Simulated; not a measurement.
All-electron atom: Hs12+ in [Rn] 5f10.

Calculated with a radial shooting solver on a logarithmic mesh with Libxc functionals: Dirac Kohn-Sham, PBEsol, spin-unpolarised, spherical densities, finite nucleus; open shells are shared between the two j in proportion to 2j + 1; Fermi nuclear charge, rms radius 5.97 fm (estimated from 0.836 A^(1/3) + 0.57 fm).

Energy parts (eV):
total: -1164886.05
kinetic: 1599617.09
electron-nucleus: -3146809.98
Hartree: 399556.49
exchange-correlation: -17249.65

Orbitals (lengths in bohr, moments of r in powers of bohr; r(90%) holds 90 % of the orbital's charge):
| orbital | occ. | eigenvalue (eV) | <r^2> | <r^4> | r(90%) | <1/r> |
|---|---|---|---|---|---|---|
| 1s1/2 | 2 | -173640.8 | 0.0001602 | 7.880e-08 | 0.0199 | 169.8 |
| 2s1/2 | 2 | -34834.89 | 0.002290 | 9.701e-06 | 0.0695 | 44.89 |
| 2p1/2 | 2 | -33888.58 | 0.001498 | 5.161e-06 | 0.0590 | 45.28 |
| 2p3/2 | 4 | -25061.96 | 0.002648 | 0.00001386 | 0.0759 | 27.52 |
| 3s1/2 | 2 | -9394.598 | 0.01504 | 0.0003473 | 0.169 | 15.88 |
| 3p1/2 | 2 | -8936.778 | 0.01320 | 0.0002826 | 0.161 | 15.89 |
| 3p3/2 | 4 | -6820.713 | 0.01917 | 0.0005761 | 0.193 | 11.16 |
| 3d3/2 | 4 | -6101.349 | 0.01409 | 0.0003495 | 0.171 | 11.06 |
| 3d5/2 | 6 | -5723.165 | 0.01562 | 0.0004207 | 0.179 | 10.30 |
| 4s1/2 | 2 | -2779.529 | 0.06780 | 0.006576 | 0.351 | 6.786 |
| 4p1/2 | 2 | -2558.600 | 0.06604 | 0.006387 | 0.349 | 6.701 |
| 4p3/2 | 4 | -1964.052 | 0.09048 | 0.01184 | 0.407 | 5.088 |
| 4d3/2 | 4 | -1618.427 | 0.08647 | 0.01137 | 0.405 | 4.921 |
| 4d5/2 | 6 | -1518.656 | 0.09356 | 0.01324 | 0.420 | 4.651 |
| 4f5/2 | 6 | -1064.239 | 0.08124 | 0.01119 | 0.404 | 4.432 |
| 4f7/2 | 8 | -1035.305 | 0.08438 | 0.01202 | 0.412 | 4.332 |
| 5s1/2 | 2 | -850.8737 | 0.2646 | 0.09710 | 0.684 | 3.135 |
| 5p1/2 | 2 | -754.0589 | 0.2760 | 0.1071 | 0.702 | 3.032 |
| 5p3/2 | 4 | -586.5540 | 0.3733 | 0.1955 | 0.816 | 2.413 |
| 5d3/2 | 4 | -444.1983 | 0.4238 | 0.2611 | 0.880 | 2.216 |
| 5d5/2 | 6 | -419.4147 | 0.4578 | 0.3043 | 0.915 | 2.108 |
| 6s1/2 | 2 | -299.2091 | 1.034 | 1.458 | 1.35 | 1.452 |
| 6p1/2 | 2 | -263.1719 | 1.152 | 1.824 | 1.43 | 1.363 |
| 5f5/2 | 4.28571 | -251.7363 | 0.6183 | 0.6046 | 1.09 | 1.764 |
| 5f7/2 | 5.71429 | -246.4811 | 0.6414 | 0.6498 | 1.11 | 1.727 |
| 6p3/2 | 4 | -221.9585 | 1.532 | 3.195 | 1.64 | 1.129 |

The highest occupied level is 6p3/2 at -221.96 eV. The electron density at the nucleus is 2.456e+07 e/bohr^3. For comparison, the ionisation energy in NIST's Atomic Spectra Database is 258 eV (theoretical). In exact Kohn-Sham theory the highest level is minus the ionisation energy, but local and semilocal functionals leave it too shallow, through self-interaction and a potential that decays too fast; potentials with the right tail come closer. The density falls to 0.001 e/bohr^3 at r = 2.37 bohr. Summed over all electrons, <r^2> = 26.83 bohr^2, which gives a Langevin (diamagnetic) susceptibility term of -21.2 x 10^-6 cm^3/mol.

Beside tabulated values, note that spin-unpolarised runs miss the spin-polarisation part of the exchange energy of open shells.

Cost: the calculation behind this needed 0.18 s of wall time on one thread (processor not recorded).
